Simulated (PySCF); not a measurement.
Al(H)3(OMe2) (C₂H₉AlO), SMILES COC.[AlH3] (of its parts, which are bonded in the computed structure), neutral, multiplicity 1.

Geometry optimised at PBE-D3(BJ)/def2-SVP. The structure was generated by enumeration; whether it is a known compound was not checked.

These are PBE-D3(BJ)/def2-SVP run with PySCF values and carry that method's errors.

Frequencies are harmonic and unscaled.

```
mode  ν (cm⁻¹)  IR (km/mol)  moving atoms (share of kinetic energy)
----  --------  -----------  --------------------------------------
1           88          0.7                          H 85 %, C 13 %
2          108          2.2                          H 54 %, O 32 %
3          198          0.0                                  H 98 %
4          210          2.5         H 37 %, C 36 %, O 15 %, Al 12 %
5          240          1.1                   H 74 %, O 10 %, C 9 %
6          297          9.8         Al 38 %, C 27 %, H 22 %, O 14 %
7          452         26.6         O 33 %, H 31 %, C 27 %, Al 10 %
8          497         24.8                          H 85 %, O 10 %
9          501         18.3                                  H 89 %
10         738        531.0                                  H 91 %
11         746        180.7                                  H 94 %
12         753        164.7                                  H 95 %
13         913         36.4                  C 53 %, O 26 %, H 21 %
14        1070         54.0                  H 43 %, C 36 %, O 20 %
15        1118          1.3                          H 81 %, C 19 %
16        1140         70.6                  H 39 %, O 33 %, C 28 %
17        1157          3.8                  H 72 %, C 18 %, O 10 %
18        1227          2.2                  H 58 %, C 25 %, O 17 %
19        1386          5.0                                  H 90 %
20        1405          6.9                           H 91 %, C 8 %
21        1406          6.5                                  H 96 %
22        1413         12.0                                  H 96 %
23        1421         19.2                                  H 95 %
24        1439          7.4                                  H 92 %
25        1803        258.2                                  H 96 %
26        1822        289.0                                  H 95 %
27        1827         54.3                                  H 99 %
28        2954         20.9                                  H 97 %
29        2959         35.5                                  H 97 %
30        3046         34.3                          H 90 %, C 10 %
31        3051          0.1                          H 90 %, C 10 %
32        3106          0.2                          H 90 %, C 10 %
33        3106          0.7                          H 90 %, C 10 %
```
